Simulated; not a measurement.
Calculated with a radial shooting solver on a logarithmic mesh with Libxc functionals: non-relativistic Kohn-Sham, PBE, spin-unpolarised, spherical densities, point nucleus. Response by self-consistent Sternheimer equations with the Hartree and adiabatic LDA kernel. For heavy and open-shell atoms this level of theory can miss by tens of per cent. Estimate the static dipole polarisabilities of At7+ ([Xe] 4f14 5d10) and Tl3+ ([Xe] 4f14 5d10) and the C6 coefficients of the three pairs.

Answer. alpha = 1.719 and 4.844 bohr^3; C6 = 6.793 (At7+-At7+), 13.22 (At7+-Tl3+), 27.70 (Tl3+-Tl3+) hartree bohr^6.

Run times: of two timed runs behind this, the shorter took 0.82 s of wall time and the longer 0.85 s, on one thread (processor not recorded).
